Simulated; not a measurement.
Calculated with an electronic-structure code (gas phase, PBE0-D4/def2-TZVP geometries, no zero-point term in ΔE). CCSD(T)/CBS is the MP2 limit (def2-TZVPP, def2-QZVPP) plus CCSD(T) − MP2 in def2-TZVPP, frozen cores. Elements past krypton have def2 core potentials. For Br, In outer-core shells are correlated without core-valence functions, which leaves a few kJ/mol of doubt a bond. Scalar relativity is left out up to krypton. One conformer a species, not always the lowest.

`[CH3][In]([NH2])[O][SiH3]` + `O[SiH](Cl)Br` → `[CH3][In]([NH2])[Cl]` + `O[SiH](Br)O[SiH3]`  (redistribution)

`[CH3][In]([NH2])[O][SiH3]`:

Z-matrix (Å, degrees):
```
C
In 1 2.121
H 1 1.089 2 111.4
H 1 1.090 2 108.6 3 -120.9
H 1 1.090 2 109.0 3 120.9
N 2 2.006 1 137.1 3 -0.6
O 2 2.004 1 114.6 3 172.0
H 6 1.008 2 120.4 1 -28.7
H 6 1.010 2 116.9 1 -166.8
Si 7 1.617 2 136.8 1 179.1
H 10 1.492 7 111.6 2 110.5
H 10 1.491 7 111.0 2 -129.2
H 10 1.499 7 112.0 2 -9.5
```

`O[SiH](Cl)Br`:

Cartesian coordinates in Å:
```
O -0.731 0.953 0.623
Si 0.335 0.021 -0.168
Cl -0.406 -0.590 -1.970
Br 0.830 -1.787 1.001
H -1.572 0.578 0.892
H 1.544 0.825 -0.378
```

`[CH3][In]([NH2])[Cl]`:

Z-matrix (Å, degrees):
```
C
In 1 2.127
H 1 1.089 2 108.9
H 1 1.090 2 109.6 3 119.9
H 1 1.090 2 110.2 3 -120.4
N 2 2.004 1 133.3 3 -177.8
Cl 2 2.352 1 118.0 3 -4.5
H 6 1.009 2 117.4 1 -167.7
H 6 1.008 2 120.7 1 -27.8
```

`O[SiH](Br)O[SiH3]`:

Cartesian coordinates in Å:
```
O 0.337 2.439 -0.278
Si 0.346 1.119 0.667
Br -1.610 0.926 1.716
O 0.583 -0.242 -0.171
Si -0.037 -1.709 -0.582
H -0.404 2.588 -0.868
H 1.416 1.311 1.654
H -1.276 -1.528 -1.380
H -0.341 -2.496 0.638
H 0.986 -2.408 -1.395
```

| level | ΔE (kJ/mol) |
| --- | --- |
| CCSD/def2-SVP | -100.5 |
| CCSD(T)/def2-TZVPP | -101.5 |

**Question.** What does CCSD(T)/CBS give? (Best estimate.)

**Answer.** The program gave: -99.0 kJ/mol. The listed levels differ from it by -1.5, -2.5 kJ/mol.

Largest T1 diagnostic among the species: 0.014.

Leaving LDA and LC-ωPBE aside and taking each functional with its dispersion term where it has one, the values, not all of them listed here, spread over 24.8 kJ/mol, from BHLYP-D4 to revPBE-D4. LDA lies −4.2 kJ/mol from PBE without D4. In def2-TZVPP, CCSD(T) changes the Hartree–Fock value by +26.3 kJ/mol (the triples alone add +4.3 kJ/mol) and MP2 changes it by +28.5 kJ/mol.

CCSD(T)/CBS has its own doubt, a few kJ/mol and more with outer-core shells, so smaller differences from it don't rank the levels.

Wall-clock times of runs on species here (6 to 13 atoms): revPBE-D4/def2-TZVPP single point (4 runs), 1.6 to 2.9 s each on 2 to 4 threads, plus one NVIDIA H100 GPU for one of the runs; PBE0-D4/def2-TZVPP single point (4 runs), 1.7 to 4.6 s each on 2 to 4 threads, plus one NVIDIA H100 GPU for one of the runs; MP2/def2-QZVPP single point (4 runs), 3.4 to 24 s each on 2 to 4 threads, plus one NVIDIA H100 GPU for one of the runs; PBE0-D4/def2-TZVP vibrational analysis (4 runs), 72 s to 3 min each on 2 to 4 threads, plus one NVIDIA H100 GPU for one of the runs. They ran on AMD EPYC 7B13 or AMD EPYC 7R13 (where recorded). Some hosts and some GPUs were shared, and the program was a development build.
